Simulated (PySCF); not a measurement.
ClGaH4O2S, neutral, multiplicity 1. Atoms are numbered in the order given.

```xyz
9

Ga     0.3890    -0.2308     0.0000
Cl    -1.0133    -1.8950     0.0000
O      1.2164     0.2126     1.5352
H      1.0785    -0.4337     2.2392
O      1.2164     0.2126    -1.5352
H      1.0785    -0.4337    -2.2392
S     -1.0066     2.0006     0.0000
H     -0.1738     2.4133    -0.9860
H     -0.1738     2.4133     0.9860
```
Charge 0, spin multiplicity 1.

Coordinates come from a B3LYP-D3(BJ)/def2-SVP optimisation. The structure was generated by enumeration; whether it is a known compound was not checked. One conformer was computed; it need not be the lowest.

All values below come from IEF-PCM-ωB97X/def2-SVP (PySCF).

The values are the electrostatic part of the solvation free energy, E(continuum) − E(gas) at the gas-phase geometry, in a cavity of scaled van der Waals radii (PySCF's table); cavitation and dispersion terms are not included. A continuum can't describe solvent molecules that bind to the metal. In vacuum the orbital gap is 12.69 eV. The dipole moment in vacuum is 2.17 D.

```tsv
solvent	ε	ΔG(elec) (kcal/mol)	dipole (D)	gap (eV)
water	78.36	-11.7	2.54	12.60
dichloromethane	8.93	-10.0	2.51	12.61
N,N-dimethylformamide	37.22	-11.4	2.54	12.60
```
